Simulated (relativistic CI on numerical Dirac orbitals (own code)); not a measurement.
Sensitivity of the levels of Lr LXXI to α and to the nuclear radius

These numbers are calculated, not measured: Dirac-Coulomb-Breit CI, orbitals from a KLI potential per configuration, derivatives by finite differences, unscaled Slater integrals, QED left out (own radial code, finite nucleus).

Configurations in the expansion (outside the closed core [Ar] 3d10): 4s2 4p3, 4s2 4p2 4d, 4s 4p4, 4s2 4p 4d2, 4p5, 4s2 4p2 4f, 4s 4p3 4d, 4s2 4p 4f2. Levels of other configurations are missing.

With x = (α/α₀)² − 1 an excitation energy changes as ω = ω₀ + qx; K = 2q/ω₀ is the relative enhancement. Terms are leading LS components, so labels can repeat. The field-shift factor is F = δν/δ⟨r²⟩ for the transition from the lowest level.

Lowest level 4s2 4p3 2P°_3/2.

```tsv
Level	ω₀ (cm⁻¹)	q (cm⁻¹)	F (GHz/fm²)
4s2 4p2 4d 2D_3/2	2145639	168100	213
4s2 4p2 4d 2D_5/2	3153619	1.137e+06	316
4s2 4p3 4S°_3/2	4605074	7.282e+06	-7530
4s2 4p3 2D°_5/2	4670243	7.252e+06	-7510
4s2 4p3 2P°_1/2	4763198	7.278e+06	-7510
4s2 4p2 4f 2F°_5/2	5439839	1.166e+06	455
4s2 4p2 4f 2F°_7/2	5751351	1.424e+06	563
4s 4p4 4P_5/2	6152670	7.733e+06	-43800
4s 4p4 2S_1/2	6363328	7.729e+06	-42400
4s 4p4 2P_3/2	6375656	7.693e+06	-40000
4s2 4p2 4d 4F_5/2	6738954	7.441e+06	-7340
4s2 4p2 4d 4D_1/2	6751975	7.45e+06	-7400
4s2 4p2 4d 4F_3/2	6754659	7.453e+06	-7990
```

At this charge energies of transitions that change n are usually good to better than 1 %, and those within a shell (Δn = 0) to a few per cent.

(1) Which transition from the lowest level has the largest |K|?

## Answers

(1) 4s2 4p3 4S°_3/2 at 4605074 cm⁻¹, K = 3.16.
